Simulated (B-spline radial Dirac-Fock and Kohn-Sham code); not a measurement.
## Magnetic form factor of the 5f shell of Np

System: atomic neptunium, [Rn] 5f2 6d3 7s2 (an excited configuration).

Calculated with a radial atomic solver, using Dirac-Fock densities. ⟨j_K⟩ is the integral of the 5f radial density with the spherical Bessel function j_K(4πsr), s = sin θ/λ.

```tsv
s (Å⁻¹)	⟨j0⟩	⟨j2⟩	⟨j4⟩	⟨j6⟩
0	1.0000	0.0000	0.0000	0.0000
0.05	0.9661	0.0134	0.0001	0.0000
0.1	0.8721	0.0495	0.0012	0.0000
0.15	0.7373	0.0975	0.0054	0.0002
0.2	0.5851	0.1454	0.0139	0.0010
0.25	0.4358	0.1842	0.0268	0.0029
0.3	0.3033	0.2087	0.0428	0.0063
0.35	0.1945	0.2182	0.0600	0.0114
0.4	0.1113	0.2144	0.0764	0.0179
0.45	0.0517	0.2004	0.0903	0.0255
0.5	0.0123	0.1796	0.1008	0.0336
0.6	-0.0226	0.1294	0.1105	0.0491
0.7	-0.0234	0.0814	0.1065	0.0610
0.8	-0.0108	0.0439	0.0934	0.0674
0.9	0.0038	0.0186	0.0759	0.0686
1	0.0152	0.0038	0.0576	0.0653
1.1	0.0222	-0.0031	0.0410	0.0591
1.2	0.0250	-0.0048	0.0272	0.0511
1.4	0.0224	-0.0007	0.0088	0.0340
1.6	0.0152	0.0055	0.0005	0.0196
```

Radial moments of the shell: ⟨r²⟩ = 1.877, ⟨r⁴⟩ = 6.812, ⟨r⁶⟩ = 46.28 in powers of bohr.
